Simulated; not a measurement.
Spin states of Mo(O)2Cl ([O]=[Mo](=[O])[Cl]). Each multiplicity (2, 4) was relaxed separately from this start (or a copy with other small noise):

```xyz
4

Mo     0.0767    -0.0987     0.0781
O      1.5718    -0.4955    -0.3465
O     -0.6542    -0.8159     1.3222
Cl    -0.9944     1.4101    -1.0539
```

Charge 0. Energies are electronic, without zero-point terms. Only these multiplicities were tried. The multiplicity alone is fixed; the spatial state is the one that the search reached.

Question: Which multiplicity is lowest with PBE0/def2-TZVP with def2 ECPs (unrestricted), and by how much?

Answer: Doublet < quartet. The doublet lies lowest; the quartet follows 55.1 kcal/mol above it.

```
state    ΔE (kcal/mol)  <S²>  point group                                        bonding  Hessian
-------  -------------  ----  -----------  ---------------------------------------------  -------
doublet            0.0  0.76           Cs  same bonds, pyramidal, angles summing to 347°  minimum
quartet           55.1  3.77           Cs                    same bonds, trigonal planar  minimum
```

- doublet: distances Mo1–O2 1.673 Å, Mo1–O3 1.673 Å, Mo1–Cl4 2.255 Å; angles at Mo1 111, 118, 118°.
- quartet: distances Mo1–O2 1.923 Å, Mo1–O3 1.652 Å, Mo1–Cl4 2.271 Å; angles at Mo1 116, 120, 124°.

Spin–orbit coupling is left out, which matters for heavy atoms.
